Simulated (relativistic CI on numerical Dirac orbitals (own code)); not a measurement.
# Level scheme of Rf LXIV

These numbers are calculated, not measured: Dirac-Coulomb-Breit CI, KLI orbitals optimised for each configuration, model QED, unscaled Slater integrals (own radial code, finite nucleus).

Configurations in the expansion (outside the closed core [Ar] 3d10): 4s2 4p6 4d5, 4s2 4p6 4d4 4f, 4s2 4p5 4d6, 4s 4p6 4d5 4f, 4p6 4d7, 4p5 4d8, 4s2 4p6 4d3 5s2, 4s2 4p6 4d2 4f 5s2, 4s 4p6 4d3 4f 5s2. Double excitations out of closed p, d and f shells are left out; levels of such configurations are missing from the list, as are those of other unlisted configurations, and high levels can miss mixing partners.

The lowest level is 4s2 4p6 4d5 2D_5/2, with 28 % of that term; Hund's rules for 4s2 4p6 4d5 give 6S with J = 5/2, of which the calculation keeps J, while another term leads.

```tsv
No.	Configuration	Term	J	E (cm⁻¹)	%	Next component (%)	Lifetime (s)
1	4s2 4p6 4d5	2D	5/2	0	28	22 4P	
2	4s2 4p6 4d5	6S	5/2	794203	29	25 4P	7.00e-08
3	4s2 4p6 4d5	4G	7/2	855010	29	26 2F	1.61e-07
4	4s2 4p6 4d5	2H	11/2	865235	48	27 4G	
5	4s2 4p6 4d5	4D	3/2	865555	37	25 4P	7.89e-08
6	4s2 4p6 4d5	2G	9/2	895187	38	23 4F	8.47e-05
7	4s2 4p6 4d5	2D	5/2	917858	42	22 2F	6.04e-06
8	4s2 4p6 4d5	2F	7/2	938508	40	38 2G	3.87e-06
9	4s2 4p6 4d5	2S	1/2	945500	37	31 4P	2.31e-05
10	4s2 4p6 4d5	2D	3/2	1041986	68	15 4F	1.46e-06
11	4s2 4p6 4d5	6S	5/2	1641180	40	26 4G	3.84e-08
12	4s2 4p6 4d5	4D	7/2	1692608	52	43 4G	6.50e-08
13	4s2 4p6 4d5	4G	11/2	1697044	52	48 2I	9.75e-08
14	4s2 4p6 4d5	4G	9/2	1706808	66	34 2G	9.73e-08
15	4s2 4p6 4d5	2I	13/2	1727763	100		5.03e-07
16	4s2 4p6 4d5	4D	1/2	1731985	80	19 2S	5.19e-08
17	4s2 4p6 4d5	4P	3/2	1740699	54	36 4F	4.21e-08
18	4s2 4p6 4d5	2F	5/2	1745677	42	34 4D	7.22e-08
19	4s2 4p6 4d5	2H	9/2	1775964	53	47 4F	6.81e-08
20	4s2 4p6 4d5	2G	7/2	1789714	61	36 2F	2.06e-07
21	4s2 4p6 4d5	4F	5/2	1797297	66	27 2D	6.03e-08
22	4s2 4p6 4d5	2D	3/2	1799090	81	19 4D	1.58e-07
23	4s2 4p6 4d5	4P	1/2	1833656	51	45 2P	8.95e-08
24	4s2 4p6 4d5	2G	7/2	1836364	49	31 2F	1.30e-07
25	4s2 4p6 4d5	2G	9/2	1882948	82	9 2H	2.40e-07
26	4s2 4p6 4d5	2P	3/2	1960226	74	23 2D	2.31e-07
27	4s2 4p6 4d5	2D	5/2	1986792	83	9 2F	1.58e-07
28	4s2 4p6 4d5	4P	5/2	2551730	32	25 2F	2.78e-08
29	4s2 4p6 4d5	2F	7/2	2605486	28	25 4F	3.97e-08
30	4s2 4p6 4d5	2H	11/2	2615970	52	27 2I	5.29e-08
```

Energies count from the lowest computed level; lifetimes are radiative, by E1, M1, E2, M2, E3 decay to levels of this space only; some are left blank where a channel outside the calculation adds to the decay or the decay crosses a small, uncertain gap.

The mean weight of the leading LS term, summed over parents, in these 30 levels is 53 %, and that of the leading jj configuration (from the same eigenvectors) 99 %, so jj coupling describes them better and the LS labels are nominal.

At this charge energies of transitions that change n are usually good to better than 1 %, and those within a shell (Δn = 0) to a few per cent.

LS names give the leading component of a level, which can be under half, so a name can repeat, a term be missing and a line seem to break the LS rules.

Run time: the calculation behind this needed 1 s on one thread of Arm Neoverse V2. The host was shared, so the time is rough.
